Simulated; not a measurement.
Compare A (`CC(O)(F)[SiH2]F`) with its isomer B (`C[SiH2]C(O)(F)F`).

Calculated with an electronic-structure code (gas phase, PBE0-D4/def2-TZVP geometries, no zero-point term in ΔE). CBS: MP2 limit from def2 TZ/QZ plus the TZ coupled-cluster correction, frozen cores. Functionals use def2-TZVPP. B3LYP here is the variant with VWN-RPA as its local correlation; programs differ in this. Each species was taken in one conformer, which may not be the lowest.

A:

```xyz
12

C     0.5601   -0.1114   -1.2667
C    -0.3204   -0.3787   -0.0727
O    -1.6487   -0.0987   -0.3098
F    -0.1929   -1.7518    0.2334
Si    0.1854    0.5081    1.5393
F     0.2408    2.0824    1.2568
H     0.2099   -0.7024   -2.1204
H     1.5937   -0.3930   -1.0613
H     0.5255    0.9476   -1.5284
H    -1.8886   -0.4087   -1.1918
H     1.5461    0.0652    1.9228
H    -0.8108    0.2416    2.5987
```

B:

```xyz
12

C    -0.142    0.353    1.736
Si   -0.416    0.871   -0.030
C     0.088   -0.588   -1.187
O     1.388   -0.923   -1.013
F    -0.141   -0.286   -2.504
F    -0.706   -1.685   -0.951
H    -0.423    1.153    2.424
H     0.910    0.110    1.902
H    -0.740   -0.530    1.972
H    -1.842    1.150   -0.327
H     0.420    2.034   -0.418
H     1.604   -1.658   -1.604
```

Task: Which is lower in electronic energy at CCSD(T)/CBS, and by how much? (Estimate.)

Result: the program gave: A, by 132.7 kJ/mol.

Task: Give E(B) − E(A) in kJ/mol with CCSD/def2-TZVPP, PBE-D4, r2SCAN-D4, B3LYP-D4, PBE0-D4, HF/def2-TZVPP, B2PLYP. (An estimate is asked.)

Result: The calculation gave: CCSD/def2-TZVPP 129.0, PBE-D4 111.9, r2SCAN-D4 118.3, B3LYP-D4 124.6, PBE0-D4 115.5, HF/def2-TZVPP 129.0, B2PLYP 128.1. None reverses the order clearly.

Largest T1 diagnostic: 0.012.

From PBE to PBE0 (25 % exact exchange), in def2-TZVPP and without D4, E(B) − E(A) moves by +3.7 kJ/mol.

Wall-clock times of runs on species here (12 atoms): PBE-D4/def2-TZVPP single point (2 runs), 2.6 s each; PBE0-D4/def2-TZVPP single point (2 runs), 3 to 3.1 s each; B3LYP-D4/def2-TZVPP single point (2 runs), 4.3 to 4.9 s each; r2SCAN-D4/def2-TZVPP single point (2 runs), 4.2 to 4.9 s each; PBE0-D4/def2-TZVP relaxation (2 runs), 23 to 33 s each; CCSD(T)/def2-TZVPP single point (2 runs), 3.2 to 6.9 min each. They ran on 4 threads of Arm Neoverse V2 or Intel Xeon at 2.6 GHz. The hosts were shared with other jobs. The program was a development build.
